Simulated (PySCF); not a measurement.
## A survey of ³³S NMR shifts

[PySCF 2.14.0 with density-fitted response routines: GIAO PBE0/pcSseg-1 shieldings; coordinates at the GFN2-xTB level; one averaged value for each set of equivalent atoms; single conformer; gas phase; non-relativistic Hamiltonian]

Shieldings were converted by a linear fit to measured shifts: ³³S (scatter 33.3 ppm rms vs sulfate, solution or neat liquid). A few per cent of atoms miss by over 2 rms, more outside the fitted compound classes.

**Question.** Give the ³³S shifts of `C[P@@H](=S)c1ccsc1`, `CSc1cnnc(C)c1`.

**Answer.** 
| compound | environment | δ (ppm) |
| --- | --- | --- |
| [CH3:1][P@@H:2](=[S:3])[c:4]1[cH:5][cH:6][s:7][cH:8]1 | S7: aromatic ring sulfur | -84 |
| [CH3:1][P@@H:2](=[S:3])[c:4]1[cH:5][cH:6][s:7][cH:8]1 | S3: sulfur bonded to P | -588 |
| CSc1cnnc(C)c1 | sulfide sulfur | -315 |

**Question.** Order these by ³³S shift, lowest first.
A. CSc1cnncc1C
B. Cc1cc(C(F)(F)F)sn1
C. c1nc(C2CCC2)ns1
D. COC(=O)c1csnn1
E. COC(=O)c1nncs1

**Answer.** A (-328 ppm, sulfide sulfur), E (-16 ppm, aromatic ring sulfur), B (44 ppm, aromatic ring sulfur), C (89 ppm, aromatic ring sulfur), D (201 ppm, aromatic ring sulfur).

Run times: 7 timed runs behind this (PBE0/pcSseg-1 NMR shielding; inputs of 13 to 17 atoms) took 26 s to 3 min of wall time each (median 43 s), on one thread of various Arm Neoverse and Intel Xeon processors (where recorded). Some hosts were shared with other jobs, which can slow a run.
